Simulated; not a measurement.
Calculated with an electronic-structure code (gas phase, PBE0-D4/def2-TZVP geometries, no zero-point term in ΔE). CCSD(T)/CBS is the MP2 limit (def2-TZVPP, def2-QZVPP) plus CCSD(T) − MP2 in def2-TZVPP, frozen cores. Functionals use def2-TZVPP. For Ge, Se outer-core shells are correlated without core-valence functions, which leaves a few kJ/mol of doubt a bond. Scalar relativity is left out up to krypton. One conformer a species, not always the lowest.

Reaction (redistribution): `C[CH](Cl)[GeH3]` + `C[Se]C(O)F` → `C[CH](Cl)[GeH2][F]` + `C[Se]CO`

CCSD(T)/CBS gives -30.5 kcal/mol.

(1) Another level gave -28.2 kcal/mol. Which?
A. PBE/def2-TZVPP
B. B2PLYP/def2-TZVPP
C. MP2/def2-TZVPP
D. r2SCAN-D4/def2-TZVPP

Largest T1 diagnostic among the species: 0.011.

Results:

(1) A. PBE -28.2, MP2/def2-TZVPP -32.1, B2PLYP -30.8, r2SCAN-D4 -29.2 kcal/mol.

CCSD(T)/CBS has its own doubt, a few kJ/mol and more with outer-core shells, so smaller differences from it don't rank the levels.

Wall-clock times of runs on species here: CCSD(T)/def2-TZVPP single point (4 runs), 3.8 s to 4.8 min each. They ran on 2 to 4 threads of AMD EPYC 7R13 or Arm Neoverse V2, plus one NVIDIA H100 GPU for one of the runs. Shared hosts and GPUs; development build.
